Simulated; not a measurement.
Competing steps

Reactants: CH₃BClF ([CH3][B]([F])[Cl]) (brackets give SMILES or just the links). Saddle points were found for several chosen steps; others may exist. Gas-phase electronic energies, without zero-point energy, by CCSD(T) at an estimated basis limit (MP2 extrapolated from triple and quadruple zeta, plus CCSD(T) − MP2 in triple zeta); the program, def2-TZVPP and QZVPP, frozen cores, on PBE0-D4/def2-TZVP structures. Extrapolation: Hartree–Fock as exp(−7.88 √X), correlation as X^−2.97. No counterpoise correction.

Q: Rank the steps by the energy of their saddle points, lowest first, and give each saddle's height above the lowest. (An estimate is asked for; the value comes from the calculation.)
A. 1,2-elimination, to CH₂BCl ([CH2][B][Cl]) + HF (breaks or loosens B–F, C–H; forms F–H)
B. 1,2-elimination, to CH₂BF ([CH2][B][F]) + HCl (breaks or loosens B–Cl, C–H; forms Cl–H)

A: Computed: B (0.00 kcal/mol), A (9.05 kcal/mol). Heights count from the lowest.

The lowest of these saddles lies at 83.69 kcal/mol relative to the reactant.

Q: Does the lowest of these saddles lead to the lowest end structure (the products still in contact)? (A judgement: the text doesn't fix the answer.)

A: By the calculation: Yes. Relative to the reactant, the ends lie at 75.42 (CH₂BF ([CH2][B][F]) + HCl); 80.76 (CH₂BCl ([CH2][B][Cl]) + HF) kcal/mol.

The T1 diagnostic stays at or below 0.013.

For scale, one of the runs: CCSD(T)/def2-TZVPP, 177 basis functions, launched by `dft run in.yaml --threads 2 --pin off --events-out ev --progress --plain --max-ram 4352MiB`. Time: 47 s of wall clock on 2 CPU threads of an Arm Neoverse V1; the host was shared. Peak host memory: 1.7 GiB.
